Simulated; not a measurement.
Someone proposes this structure and relaxes it. Si(Ph)(OMe)3, multiplicity 1.

```xyz
27

C     -1.0304     1.4582     2.4362
O     -1.3934     1.3972     1.0878
Si    -0.9073     0.2243     0.0479
O     -1.5205    -1.2499     0.4363
C     -2.8565    -1.5659     0.6043
O     -1.6238     0.8803    -1.2839
C     -1.5363     0.4054    -2.5904
C      0.9298    -0.0270    -0.1123
C      1.5744    -1.2578     0.1008
C      2.9264    -1.3955     0.0101
C      3.6823    -0.2799    -0.3122
C      3.1227     0.9640    -0.4828
C      1.7054     1.0603    -0.3815
H      0.0278     1.5291     2.6195
H     -1.5444     2.2995     2.8875
H     -1.3844     0.5260     2.9743
H     -3.2843    -0.9995     1.4374
H     -2.9057    -2.5963     0.8174
H     -3.4616    -1.3277    -0.2821
H     -1.9541    -0.5906    -2.6222
H     -2.1638     1.0094    -3.2523
H     -0.5028     0.4318    -2.9328
H      0.9487    -2.0811     0.3647
H      3.4398    -2.3545     0.1346
H      4.8098    -0.3214    -0.4306
H      3.6605     1.8560    -0.7285
H      1.2418     2.0055    -0.5473
```
Charge 0, spin multiplicity 1.

Calculation: PBE0/def2-SVP, unrestricted.

After 19 energy evaluations the energy has fallen by 9.98 kcal/mol and the intended bonds are there, in a shape that is tetrahedral. The end point (C1): not proven a minimum (small imaginary modes left: 10i cm⁻¹).

Final distances Si3–O2 1.651 Å, Si3–O4 1.658 Å, Si3–O6 1.651 Å, Si3–C8 1.861 Å; angles at Si3 102, 105, 112, 112, 113, 113°.

No other multiplicity that converged ends lower. At the end point <S²> = 0.00. Bonds are judged by distance (1.2 times the sum of covalent radii, 1.32 for bridging hydrogen, 1.5 where pieces are held stiffly; atoms across a flat four-ring of two O, N, S or halogen bridges, and doubly bridged s-block atoms, are not joined).
